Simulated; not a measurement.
Q: Successive ionisation energies (eV) of one element, from differences of total energies of ions in their ground configurations, starting at charge 0: 5.579, 12.234, 23.750, 38.822, 55.261, 72.850, 96.942, 116.95, 137.81, 149.15, 167.91, 190.27, 213.36, 226.54, 243.78, 277.46, 302.79, 328.71, 355.19, 403.75, 426.62, 580.66. All-electron calculation, scalar-relativistic Kohn-Sham, exchange-only LDA, spin-polarised, spherical densities, point nucleus; open shells are filled with parallel spins first (spin-orbit coupling, left out, can overturn this in heavy ions). Program: a radial shooting solver on a logarithmic mesh with Libxc functionals. Which element is it?

A: Einsteinium (Z = 99). The first species listed is Es in [Rn] 5f11 7s2, the last Es21+ in [Xe] 4f14 5d10.

Time and hardware: 23 timed runs behind this took 0.33 to 0.46 s of wall time each (median 0.38 s), on one thread (processor not recorded).
